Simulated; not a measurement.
Input:

Input:
```yaml
crystal:
  periodic: [false, false, false]
  atoms:
    - {symbol: B, position_ang: [-0.00000000, -0.00000000, -0.65016523]}
    - {symbol: F, position_ang: [0.00000000, 0.00000000, 0.56413896]}
    - {symbol: H, position_ang: [-0.00000000, -0.00000000, -1.82642451]}
basis:
  gaussian:
    orbitals: STO-3G
total_charge: 1
magnetization: {spin_polarized: false}
correlation: {method: ccsd_t, electrons: outside_noble_gas}
```

Predict the final energy.

-122.84284 Eh (CCSD(T)/STO-3G). The basis has 11 functions.
